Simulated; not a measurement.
Program: an electronic-structure code.

Input:

```yaml
accuracy: low
crystal:
  lattice:
    - [12.15, 0.0, 0.0]
    - [0.0, 5.727565, 0.0]
    - [0.0, 0.0, 15.863782]
  atoms:
    - { symbol: Al, position: [0.0, 0.0, 0.0630367] }
    - { symbol: Al, position: [0.3333333, 0.0, 0.0630367] }
    - { symbol: Al, position: [0.6666667, 0.0, 0.0630367] }
    - { symbol: Al, position: [0.0, 0.5, 0.0630367] }
    - { symbol: Al, position: [0.3333333, 0.5, 0.0630367] }
    - { symbol: Al, position: [0.6666667, 0.5, 0.0630367] }
    - { symbol: Al, position: [0.17055636, 0.25528926, 0.07632975] }
    - { symbol: Al, position: [0.50403753, 0.25740546, 0.11388741] }
    - { symbol: Al, position: [0.82089213, 0.34540145, 0.15117756] }
    - { symbol: Al, position: [0.16827382, 0.75118609, 0.05841197] }
    - { symbol: Al, position: [0.48974378, 0.74721684, 0.13435202] }
    - { symbol: Al, position: [0.80582538, 0.86665672, 0.18803045] }
    - { symbol: Al, position: [-0.01702238, 0.18799647, 0.22669356] }
    - { symbol: Al, position: [0.37890131, 0.11008631, 0.23051204] }
    - { symbol: Al, position: [0.62591521, 0.06256896, 0.23258424] }
    - { symbol: Al, position: [-0.00887839, 0.69225209, 0.21680219] }
    - { symbol: Al, position: [0.18696837, 0.48174205, 0.21485567] }
    - { symbol: Al, position: [0.62828323, 0.56022911, 0.23271281] }
    - { symbol: Ta, position: [0.17630664, 0.98348403, 0.2085365] }
basis:
  ecutwfc: 420.0
kpoints:
  mp_grid: { grid: [1, 3, 1] }
hamiltonian:
  xc: lda
  pseudopotentials: { kind: paw, paw: { folder: soft_1 } }
scf:
  occupations: { method: fermi_dirac, width: 0.1 }
  lower_state_search: "off"
  max_iter: 95
md:
  timestep: 2
  n_steps: 25
  ensemble: nvt_langevin
  initial_velocities: maxwell_boltzmann
  seed: 97610
  friction: 1.0
  constraints: [{ sites: [0, 1, 2, 3, 4, 5] }]
```

Run as:

```bash
$ dft run input.yaml --threads 1 --pin off --max-ram 3072MiB --backend cpu --events-out ev --progress --plain --runs-dir out
```

Question: Does this input run?

Answer: The input was rejected before any iteration.

```
Error: invalid value for `md.temperature`: is required — the nvt_* ensembles, npt_langevin and the maxwell_boltzmann velocity draw need a target temperature in K
```

Run time: the LDA dynamics run behind this (19 atoms in its input) lasted 0.03 s of wall time on one thread of Arm Neoverse V1. The host was shared, so the time is rough. The program was a development build.
